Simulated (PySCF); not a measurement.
Intended: Li$_{2}$, charge +1, doublet, at a GFN2-xTB geometry (such geometries of metal compounds can be far from the true shape) (a state made from the parent by changing its charge; the spin is typed, not shown lowest), CASSCF(3,5)/def2-SVP (PySCF).

Here is a job for PySCF.
```python
from pyscf import gto, scf, mcscf
import numpy

mol = gto.Mole()
mol.atom = '''
    Li   -0.000000   -0.000000   -1.370322
    Li    0.000000    0.000000    1.370322
'''
mol.basis = 'def2-svp'
mol.charge = 1
mol.spin = 1
mol.verbose = 3
mol.build()

mf = scf.ROHF(mol)
mf.kernel()
mc = mcscf.CASSCF(mf, 5, 3)
mc.fix_spin_(ss=0.75)
mc.max_cycle_macro = 1
mc.kernel()
occ = numpy.linalg.eigvalsh(mc.fcisolver.make_rdm1(mc.ci, mc.ncas, mc.nelecas))[::-1]
ss = mc.fcisolver.spin_square(mc.ci, mc.ncas, mc.nelecas)[0]
print('natural occupations', occ.round(4), ' <S^2>', round(ss, 4))
```

It wrote (shortened):

```
converged SCF energy = -14.6977491915476
CASSCF energy = -14.6977627831600
CASCI E = -14.6977627831600  E(CI) = -7.31812676323674  S^2 = 0.7500000
natural occupations [2. 1. 0. 0. 0.]  <S^2> 0.75
```

### Question
Diagnose this run.

### Answer
max_cycle_macro is too small. The CASSCF stops unconverged after one macro-iteration, its energy hardly below the ROHF one (-14.69776 against -14.69775 Eh). The lines shown carry no warning, so check `mc.converged`. Mend: leave the default.
```diff
 mc.fix_spin_(ss=0.75)
-mc.max_cycle_macro = 1
 mc.kernel()
```
The mended run converges to -14.69830 Eh.
